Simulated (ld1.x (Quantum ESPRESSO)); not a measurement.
Transferability test, TM potential for radium (Ra)

```
Element                 : radium (Ra)
Generator               : ld1.x (Quantum ESPRESSO) 7.5
Type                    : norm-conserving Troullier–Martins (Kleinman–Bylander form)
Functional              : BP86
Relativity              : fully relativistic
Frozen core             : [Xe] 4f14 5d10
Valence charge          : 10
Reference configuration : 6s2 6p6 6d0 7s2 7p0
Partial waves           : 6s (bound): rc 2.55 bohr; 6p (bound): rc 3.30 bohr; 5f channel at 0.35 Ry: rc 4.55 bohr; 6d (bound, empty): rc 4.20 bohr
Local potential         : the d channel
Core correction         : a·sin(br)/r model core inside 1.55 bohr
```

Open shells are filled in proportion to 2j + 1 (rel_dist='average').

Occupied shells without a wave of their own: 7s. They enter only through the test configuration that unscreens the potential, and ld1.x also counts them in the model core charge.

Energies are relative to the spin-unpolarised reference configuration 6s2 6p6 6d0 7s2 7p0; without spin polarisation the order of configurations can differ from experiment. The d channel is local and has no spin–orbit splitting in the pseudo-atom. The frozen-core shift is the all-electron ΔE with the core orbitals held at their reference shape minus the fully relaxed ΔE.

ld1.x takes every shell without a wave as core, so the model core holds the 7s electrons as well and exchange and correlation see them twice. This cancels in the reference configuration, but the file is broken for other ones, and its errors say nothing about a proper core correction.

| valence configuration | charge | ΔE all-electron (eV) | error AE − PS (meV) | frozen-core shift (meV) |
| --- | --- | --- | --- | --- |
| 6s2 6p6 6d0 7s1 7p0 | +1 | 5.611 | -881 | +0.1 |
| 6s2 6p6 6d0 7s0 7p0 | +2 | 15.804 | -2740 | +0.7 |
| 6s2 6p6 6d0 7s1.5 7p0 | +0.5 | 2.245 | -351 | +0.1 |
| 6s2 6p6 6d1 7s0 7p0 | +1 | 7.270 | -1684 | +0.5 |
| 6s2 6p6 6d0 7s0 7p2 | 0 | 4.844 | -1470 | +0.2 |
| 6s1 6p6 6d0 7s2 7p0 | +1 | 39.862 | +166 | +50 |
| 6s2 6p6 6d0 7s1 7p1 | 0 | 2.353 | -623 | +0.1 |

Levels in the configuration 6s2 6p6 6d1 7s0 7p0:

```csv
level,all-electron (eV),pseudo (eV)
6s j=1/2,-39.534,-40.928
6p j=1/2,-25.524,-26.752
6p j=3/2,-19.908,-21.007
6d j=3/2,-5.829,-6.477
6d j=5/2,-5.516,-6.477
```

These tests converged, but a pseudo level misses the all-electron one widely, so the file describes the atom poorly there or has found another state: 6s2 6p6 6d0 7s0 7p0: empty 7s by 2.7 eV. ld1.x printed “convergence not achieved” for 1 of the counted tests; its residual had stalled under 1e-8, short of the target of 1e-14.

The potential misses its own reference levels by up to 0.5 eV.

Cost: the run behind this took 4.8 s of wall time on one thread (processor not recorded).
